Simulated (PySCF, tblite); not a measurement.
Isomers of C5H13ClOSi2. Computed values, GFN2-xTB/tblite, gas phase, harmonic and unscaled. This tight-binding method is rough: wavenumbers can miss measured ones by several per cent, in bad cases by 10 to 20. Modes of hydrogen on silicon can be 10 to 20 % off. One conformer each.

Electronic energies: PBE0/pcSseg-1 single points on the GFN2-xTB geometries (PySCF, gas phase).

| SMILES | electronic energy, lowest = 0 (kcal/mol) |
| --- | --- |
| [SiH3]O[Si@H](Cl)CC1CCC1 | 0.0 |
| C[C@H](Cl)/C(=C/O[SiH3])C[SiH3] | 69.9 |
| [SiH3]C[C@@H]1C[C@]1(Cl)CO[SiH3] | 80.0 |

Question: How do GFN2-xTB zero-point energies change the relative energies?

Answer: 
| SMILES | ZPE (kcal/mol) | of it from modes above 1550 cm⁻¹ | electronic (kcal/mol) | with ZPE, lowest = 0 (kcal/mol) | lowest mode (cm⁻¹) | rings |
| --- | --- | --- | --- | --- | --- | --- |
| [SiH3]O[Si@H](Cl)CC1CCC1 | 104.7 | 51.6 | 0.0 | 0.0 | 20 | 1 |
| C[C@H](Cl)/C(=C/O[SiH3])C[SiH3] | 99.3 | 51.9 | 69.9 | 64.5 | 19 | 0 |
| [SiH3]C[C@@H]1C[C@]1(Cl)CO[SiH3] | 100.0 | 49.5 | 80.0 | 75.3 | 37 | 1 |

The zero-point energies span 5.4 kcal/mol, from `C[C@H](Cl)/C(=C/O[SiH3])C[SiH3]` to `[SiH3]O[Si@H](Cl)CC1CCC1`. The order is unchanged.

Question: And how do the electronic energies of GFN2-xTB itself compare?

Answer: `[SiH3]O[Si@H](Cl)CC1CCC1` 0.0; `C[C@H](Cl)/C(=C/O[SiH3])C[SiH3]` 65.3; `[SiH3]C[C@@H]1C[C@]1(Cl)CO[SiH3]` 69.4 kcal/mol, lowest = 0. Against the energies above, taken from the same isomer `[SiH3]O[Si@H](Cl)CC1CCC1`, the largest difference is 10.6 kcal/mol.

Wall-clock times with 22 atoms in the input: PBE0/pcSseg-1 NMR shielding in PySCF (3 runs), 64 s to 2.3 min each. They ran on one thread of Arm Neoverse N1 or Arm Neoverse V1. Each time covers all that its run computed. The hosts were shared with other jobs, which can slow a run.
